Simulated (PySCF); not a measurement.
Isomers of C8H8F2, from PBE0-D3(BJ)/def2-SVP geometry optimisation, gas phase (PySCF). One conformer each, no zero-point energy, no frequencies.

Task: Which isomer lies lower at this level?
A. `[CH3:1][C:2]([F:3])([F:4])[c:5]1[cH:6][cH:7][cH:8][cH:9][cH:10]1` with C1–C2–C5–C6 96° (PhCF2CH3): A = 2734, B = 948.1, C = 816.2 MHz, dipole 2.23 D
B. `[F:1][CH:2]([F:3])[C@H:4]1[C@H:5]2[CH:6]=[CH:7][C@@H:8]1[CH:9]=[CH:10]2` with F1–C2–C4–C5 -175°: A = 2501, B = 1083, C = 1028 MHz, dipole 2.29 D

Result: A. That is `CC(F)(F)c1ccccc1` (PhCF2CH3), 51.0 kcal/mol below the other.

```json
{"SMILES": "CC(F)(F)c1ccccc1", "mapped SMILES": "[CH3:1][C:2]([F:3])([F:4])[c:5]1[cH:6][cH:7][cH:8][cH:9][cH:10]1", "E (Eh)": "-508.45088", "relative (kcal/mol)": "0.0", "relative (kJ/mol)": "0.0", "dipole (D)": "2.23"}
{"SMILES": "FC(F)[C@H]1[C@H]2C=C[C@@H]1C=C2", "mapped SMILES": "[F:1][CH:2]([F:3])[C@H:4]1[C@H:5]2[CH:6]=[CH:7][C@@H:8]1[CH:9]=[CH:10]2", "E (Eh)": "-508.36965", "relative (kcal/mol)": "51.0", "relative (kJ/mol)": "213.3", "dipole (D)": "2.29"}
```

As drawn, the lower has an aromatic ring, which the higher lacks; the higher has a C=C bond outside aromatic rings, which the lower lacks.

Of two timed runs behind this (PBE0-D3(BJ)/def2-SVP geometry optimisation; inputs of 18 atoms), the shorter took 2 min of wall time and the longer 2.8 min, on one thread of Arm Neoverse V1 (where recorded). Some hosts were shared with other jobs, which can slow a run.
